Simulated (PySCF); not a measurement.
CH6O2Si2. Atoms are numbered in the order given.

```xyz
11

O     -3.1676     0.0464     0.5515
C     -1.9914    -0.0839     0.8068
Si    -0.6788     0.1759    -0.5792
O      0.8231    -0.0705     0.0735
Si     2.4798    -0.1250    -0.0428
H     -1.6585    -0.3563     1.8503
H     -0.9569    -0.7988    -1.6707
H     -0.8188     1.5659    -1.0964
H      3.0301    -0.4906     1.2894
H      2.8882    -1.1450    -1.0509
H      3.0071     1.2077    -0.4544
```

Coordinates come from a B3LYP-D3(BJ)/def2-SVP optimisation. Other conformers were not sampled.

All values below come from B3LYP/def2-TZVP in PySCF.

ESP charges are fitted to the potential on shells at 1.4 to 2.0 van der Waals radii. Atomic charges (e):

```tsv
atom	Löwdin	meta-Löwdin	ESP fit	IAO
O1	0.12	-0.36	-0.41	-0.37
C2	-0.38	0.06	0.34	0.00
Si3	0.23	0.86	0.37	1.00
O4	-0.02	-0.84	-0.36	-0.89
Si5	0.18	0.77	0.42	0.91
H6	0.10	0.07	0.00	0.09
H7	-0.03	-0.11	-0.07	-0.14
H8	-0.03	-0.11	-0.07	-0.14
H9	-0.05	-0.11	-0.08	-0.15
H10	-0.05	-0.12	-0.08	-0.15
H11	-0.05	-0.12	-0.08	-0.15
```

Computed Mayer and Wiberg (Löwdin basis) orders of the bonds:
```csv
bond,Mayer,Wiberg
O1–C2,2.01,2.80
C2–Si3,0.91,1.08
Si3–O4,1.12,1.58
O4–Si5,1.10,1.58
C2–H6,0.89,0.90
Si3–H7,0.93,0.92
Si3–H8,0.93,0.92
Si5–H9,0.95,0.97
Si5–H10,0.94,0.97
Si5–H11,0.94,0.97
```
